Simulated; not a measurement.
Consider the hydrogenolysis of the Al–C bond: `[OH][Al]([OH])[CH]1B[SiH2]1` + H₂ → `[OH][AlH][OH]` + `B1C[SiH2]1`.

Program: an electronic-structure code. Geometries: PBE0-D4/def2-TZVP. ΔE: electronic, gas phase. CCSD(T)/CBS adds triple-zeta CCSD(T) − MP2 to the extrapolated MP2 energy (def2 sets, frozen cores). This one scheme is used for every species. Each species was taken in one conformer, which may not be the lowest.

```tsv
species	CCSD(T)/CBS(def2) energy (Eh)
`[OH][Al]([OH])[CH]1B[SiH2]1`	-747.98141
H₂	-1.17544
`[OH][AlH][OH]`	-394.28161
`B1C[SiH2]1`	-354.85519
```

Q: Work out ΔE.

A: ΔE = (-394.28161) + (-354.85519) − (-747.98141) − (-1.17544) = 0.02005 Eh = +52.6 kJ/mol.

Largest T1 diagnostic among the species: 0.014.

In def2-TZVPP, CCSD(T) changes the Hartree–Fock value by +36.1 kJ/mol (the triples alone add +6.9 kJ/mol) and MP2 changes it by +44.2 kJ/mol. At CCSD(T), def2-SVP lies −10.0 kJ/mol from the extrapolated value and def2-TZVPP −3.1 kJ/mol.

Wall-clock times of runs on species here: PBE0-D4/def2-TZVP vibrational analysis (4 runs), 0.15 s to 4.1 min each. They ran on 2 to 4 threads of Arm Neoverse V2 or Intel Xeon 6975P-C (where recorded). Some shared hosts; development build.
